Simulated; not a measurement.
Reaction (formal exchange of groups at the Si–N bond): `N[SiH2][CH2][AlH2]` + `CCl` → `[AlH2][CH2][SiH2]CCl` + NH₃

Program: an electronic-structure code. Geometries: PBE0-D4/def2-TZVP. ΔE: electronic, gas phase. CBS: MP2 limit from def2 TZ/QZ plus the TZ coupled-cluster correction, frozen cores. This one scheme is used for every species. Functionals use def2-TZVPP. B3LYP here is the variant with VWN-RPA as its local correlation; programs differ in this. HSE06 is defined as in plane-wave codes. One conformer a species, not always the lowest.

`N[SiH2][CH2][AlH2]`:

Z-matrix (Å, degrees):
```
Si
C 1 1.858
N 1 1.722 2 111.0
H 1 1.491 2 111.6 3 -117.7
H 1 1.498 2 107.3 3 126.1
Al 2 1.947 1 114.6 3 169.0
H 2 1.096 1 107.6 3 47.5
H 2 1.097 1 107.9 3 -69.6
H 3 1.008 1 119.6 2 55.0
H 3 1.008 1 119.2 2 -163.7
H 6 1.588 2 119.7 1 -89.6
H 6 1.588 2 120.5 1 90.7
```

`CCl`:

```xyz
5

C     0.051   -0.112    0.078
Cl   -0.566    1.250   -0.874
H    -0.576   -0.233    0.959
H     1.075    0.105    0.372
H     0.017   -1.009   -0.535
```

`[AlH2][CH2][SiH2]CCl`:

Cartesian coordinates in Å:
```
Al 0.447 2.354 1.087
C 0.577 0.441 0.742
Si -0.389 -0.157 -0.727
C -0.338 -2.035 -0.908
Cl -0.994 -2.807 0.564
H 1.520 3.344 0.463
H -0.733 2.916 1.986
H 1.627 0.166 0.589
H 0.198 -0.106 1.614
H -1.819 0.246 -0.627
H 0.164 0.417 -1.989
H 0.680 -2.403 -1.042
H -0.940 -2.377 -1.751
```

NH₃:

Z-matrix (Å, degrees):
```
N
H 1 1.013
H 1 1.013 2 107.1
H 1 1.013 2 107.1 3 -114.5
```

```tsv
level	ΔE (kJ/mol)	difference from CCSD(T)/CBS
LDA (SPW92)	48.2	-2.5
PBE-D4	45.4	-5.3
revPBE-D4	44.4	-6.3
BLYP-D4	49.8	-0.9
PBE0-D4	48.9	-1.8
B3LYP-D4	52.8	2.1
r2SCANh-D4	52.8	2.1
r2SCAN0-D4	53.9	3.2
HSE06-D4	48.9	-1.8
BHLYP-D4	56.8	6.1
CAM-B3LYP-D4	56.6	5.9
ωB97X-V	53.0	2.3
ωB97M-V	52.2	1.5
B2PLYP	56.9	6.2
PBE-QIDH	53.5	2.8
PBE	49.2	-1.5
revPBE	50.2	-0.5
BLYP	57.0	6.3
r2SCAN	53.3	2.6
PBE0	52.4	1.7
B3LYP	59.0	8.3
r2SCANh	54.1	3.4
r2SCAN0	55.3	4.6
HSE06	52.3	1.6
BHLYP	62.8	12.1
CAM-B3LYP	60.5	9.8
LC-ωPBE	55.7	5.0
HF/def2-SVP	62.2	11.5
MP2/def2-SVP	49.5	-1.2
CCSD/def2-SVP	49.8	-0.9
CCSD(T)/def2-SVP	47.6	-3.1
HF/def2-TZVPP	68.7	18.0
MP2/def2-TZVPP	52.1	1.4
SCS-MP2/def2-TZVPP	55.2	4.5
CCSD(T)/def2-TZVPP	51.3	0.6
HF/def2-QZVPP	69.4	18.7
MP2/def2-QZVPP	52.0	1.3
SCS-MP2/def2-QZVPP	55.3	4.6
HF/CBS(def2)	69.5	18.8
MP2/CBS(def2)	51.5	0.8
CCSD(T)/CBS	50.7	0
```

Largest T1 diagnostic among the species: 0.010.

In def2-TZVPP, CCSD(T) changes the Hartree–Fock value by −17.3 kJ/mol (the triples alone add −2.8 kJ/mol) and MP2 changes it by −16.5 kJ/mol. At CCSD(T), def2-SVP lies −3.1 kJ/mol from the extrapolated value and def2-TZVPP +0.6 kJ/mol. Leaving LDA and LC-ωPBE aside and taking each functional with its dispersion term where it has one, the values spread over 12.5 kJ/mol, from revPBE-D4 to B2PLYP.

CCSD(T)/CBS has its own doubt, a few kJ/mol and more with outer-core shells, so smaller differences from it don't rank the levels.

Wall times of runs on species here (4 to 13 atoms): HSE06-D4/def2-TZVPP single point, 1.6 s on 2 threads; PBE-D4/def2-TZVPP single point (4 runs), 1.1 to 9.6 s each on 2 to 4 threads; LC-wPBE/def2-TZVPP single point (3 runs), 0.75 to 9 s each on 2 to 4 threads; r2SCANh-D4/def2-TZVPP single point (4 runs), 1.2 to 17 s each on 2 to 4 threads; CCSD(T)/def2-QZVPP single point (2 runs), 10 to 28 s each on 2 threads; PBE0-D4/def2-TZVP vibrational analysis (4 runs), 7.5 s to 8.9 min each on 2 to 4 threads. They ran on various AMD EPYC and Arm Neoverse processors (where recorded). Some hosts were shared, and the program was a development build.
